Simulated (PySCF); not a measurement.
Atom-mapped SMILES (the numbers label the heavy atoms): `[CH:1]#[C:2][C:3](=[O:4])[O:5][Si@@H:6]([CH3:7])[NH:8][CH:9]=[O:10]`. Hydrogens are named by the atom that carries them.

- GFN2-xTB geometry
- PBE0/pcSseg-1 with gauge-including orbitals
- run in PySCF 2.14
- rapidly exchanging positions averaged, one computed conformer, relativity neglected, isolated molecule

Shifts are taken against calculated references (same method and geometry level): ¹³C and ¹H and ²⁹Si against TMS; H2O for ¹⁷O; NH3 for ¹⁵N.

```
 atoms  nucleus  count  Hirshfeld charge  δ (ppm)
H(Si6)       ¹H      1             -0.07     5.62
   Si6     ²⁹Si      1              0.48     -7.0
    C2      ¹³C      1             -0.05        ?
    C7      ¹³C      1             -0.21      1.6
 H(N8)       ¹H      1              0.11     6.76
    O4      ¹⁷O      1             -0.23        ?
 H(C1)       ¹H      1              0.11     2.43
 H(C7)       ¹H      3              0.05     0.67
    N8      ¹⁵N      1             -0.21    135.2
    C1      ¹³C      1             -0.05        ?
   O10      ¹⁷O      1             -0.27        ?
    O5      ¹⁷O      1             -0.18        ?
 H(C9)       ¹H      1              0.05     8.43
    C9      ¹³C      1              0.14    168.7
    C3      ¹³C      1              0.23    156.7
```

Complete the table.

## Answers


- C1: 83.9 ppm, terminal alkyne carbon; the triple bond shields along its axis, which puts it between sp3 and sp2 carbons
- C2: 80.0 ppm, alkyne carbon; the triple bond shields along its axis, which puts it between sp3 and sp2 carbons
- O4: 450.9 ppm, carbonyl oxygen
- O10: 446.7 ppm, amide-type carbonyl oxygen
- O5: 210.3 ppm, oxygen bonded to C, Si

Exchangeable OH/NH protons stand at their gas-phase positions; hydrogen bonding in a real sample shifts them, mostly to higher δ. Shifts are as computed. Against solution values, carbons near 30 ppm lie about +3 ppm off and those near 130 ppm about +5 ppm. Of 1309 compounds with measured shifts, 239 miss one by over three times the rms of a fit or turn the order of signals round; such compounds aren't used in these exercises. Hydrogen bonding in solution shields acid and N–H amide carbonyl oxygens by tens of ppm. The C=O carbon of an acid or of an amide with N–H lies up to 10 ppm further downfield in solution, through hydrogen bonding that the calculation lacks. Unscaled 17O shifts of doubly bonded oxygen tend to come out too high, by tens of ppm or more. Experimental scales use liquid or dissolved standards, which lie at an offset from isolated NH3 (liquid NH3: subtract about 20 ppm) and H2O (liquid H2O: subtract about 36 ppm).

Cost: the PBE0/pcSseg-1 NMR shielding run behind this (17 atoms in its input) took 94 s (wall time) on one thread of Arm Neoverse N1, with a peak memory of 0.94 GiB. The host was shared, so the time is rough.
